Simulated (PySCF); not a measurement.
Compound: C3H5BrF2.
InChI=1S/C3H5BrF2/c1-2(5)3(4)6/h2-3H,1H3/t2-,3+/m1/s1

Torsions of this conformer, `[CH3:1][C@@H:2]([F:3])[C@H:4]([F:5])[Br:6]`: C1–C2–C4–F5 174°.

The closed-shell ground state was solved at several levels (PySCF, density fitting, gas phase). Geometry: GFN2-xTB, one conformer, isolated molecule. Relativistic effects, spin–orbit coupling among them, are left out although an element past zinc is present.

| level | basis functions | total energy (Eh) | HOMO (eV) | LUMO (eV) | gap (eV) | dipole (D) |
| --- | --- | --- | --- | --- | --- | --- |
| B3LYP/def2-SVPD | 187 | -2890.6674 | -8.28 | -0.98 | 7.30 | 1.96 |
| B3LYP/pcJ-1 (pcSseg-1 on Br) | 226 | -2890.9315 | -8.18 | -0.61 | 7.57 | 1.87 |

Estimate the row for PBE0/pcSseg-1, a basis of 151 functions; the other rows only guide the guess.

Total energy -2890.2318 Eh, HOMO -8.49 eV, LUMO -0.38 eV, gap 8.11 eV, dipole 1.89 D.

Over all these levels, which gives the widest orbital gap and which the narrowest?

PBE0/pcSseg-1 (global hybrid, 25 % exact exchange) has the widest, 8.11 eV, and B3LYP/def2-SVPD (global hybrid, 20 % exact exchange) the narrowest, 7.30 eV. Functional and basis both differ between the two, so the spread mixes both effects.

How far do the dipole and the HOMO energy spread over the levels?

The dipole runs from 1.87 to 1.96 D (mean 1.91 D) and the HOMO from -8.49 to -8.18 eV.

Timing: 3 timed runs behind this (inputs of 11 atoms) needed 26 to 64 s of wall time each, on one thread of Intel Xeon at 2.7 GHz. For example: PBE0/pcSseg-1 NMR shielding, 26 s; TDDFT B3LYP/def2-SVPD, 41 s. The times give a sense of scale, and aren't a controlled comparison. The hosts were shared with other jobs, which can slow a run.
